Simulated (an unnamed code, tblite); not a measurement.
Cost and result up the ladder for Ge₁₉H₂₈, a nanocrystal cut from cubic germanium (47 atoms). Charge 0, multiplicity 1. Geometry: PBE-D4/def2-SVP.

Cartesian coordinates in Å:
```
Ge -2.259 -3.289 -1.402
Ge 0.585 -4.001 1.240
Ge -2.141 0.079 -3.646
Ge 0.676 -0.622 -0.897
Ge 0.819 2.649 -3.194
Ge -1.954 2.297 -0.263
Ge 3.738 1.917 -0.485
Ge -2.071 -1.029 1.953
Ge 0.929 1.574 2.412
Ge 3.623 -1.365 1.701
Ge -3.551 -1.707 -2.748
Ge -0.785 -2.224 0.246
Ge 2.348 -3.183 2.725
Ge -3.419 0.758 0.957
Ge -0.668 1.118 -1.982
Ge 2.230 0.392 0.706
Ge 2.586 3.621 -1.810
Ge -0.476 3.312 1.408
Ge -0.591 0.049 3.582
H -3.220 -4.278 -0.677
H -1.360 -4.129 -2.358
H 1.252 -4.784 0.070
H -0.334 -4.999 2.005
H -1.234 -0.524 -4.760
H -3.029 1.174 -4.310
H 1.500 -1.378 -1.989
H 1.486 1.837 -4.344
H -0.026 3.781 -3.851
H -2.812 3.407 -0.948
H 4.610 1.055 -1.446
H 4.701 2.597 0.534
H -3.004 -2.045 2.685
H 1.914 2.222 3.436
H 4.504 -1.962 0.562
H 4.586 -0.733 2.751
H -4.223 -2.470 -3.929
H -4.683 -1.090 -1.881
H 3.315 -4.358 3.065
H 1.719 -2.691 4.058
H -4.522 0.178 0.028
H -4.123 1.547 2.103
H 1.977 4.692 -0.863
H 3.619 4.339 -2.730
H 0.389 4.441 0.780
H -1.355 3.948 2.527
H 0.198 -1.005 4.408
H -1.462 0.880 4.571
```

The unnamed code on 11 threads of AMD EPYC 7R13 on a shared host and a whole NVIDIA H100 80GB HBM3; xTB runs through tblite. Times are rough, summed over both states, and most runs start from the orbitals of an earlier one. PBE0-D4/def2-TZVP serves as the yardstick here, not as an exact answer. The other state is a triplet.

The xTB rows come from tblite. Single mean-field runs in def2-TZVP are fitted with def2-universal-jkfit. HOMO above LUMO, or a gap near zero within one spin, warns that the state may not be the lowest or that an electron is smeared out.

xTB has no spin-polarisation term.

```tsv
level	functions	wall time	vertical triplet (eV)	difference from PBE0-D4/def2-TZVP (eV)	remarks
GFN2-xTB	199	–	3.71	-0.83	–
GFN1-xTB	227	–	2.91	-1.62	–
PBE-D4/def2-TZVP	1080	28 s	3.97	-0.57	gap within one spin near zero (triplet)
PBE0-D4/def2-TZVP (with forces)	1080	72 s	4.54	0.00	–
```
